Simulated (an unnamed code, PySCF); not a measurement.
bifluoride (F2H), SMILES F.[F-] (of its parts, which are bonded in the computed structure), charge -1, multiplicity 1.

Geometry optimised at B3LYP-D3(BJ)/def2-TZVPD.

Two levels are set side by side: PBE/def2-TZVPD (unnamed code) and EOM-CCSD/aug-cc-pVDZ (PySCF). PBE by ΔSCF, the other level by its IP root; same geometry, the bases differ. Differences are taken from unrounded values.

```json
[
 {"quantity": "vertical ionisation energy (eV)", "EOM-CCSD": "6.04", "PBE": "5.41", "PBE minus EOM-CCSD": "-0.63"}
]
```
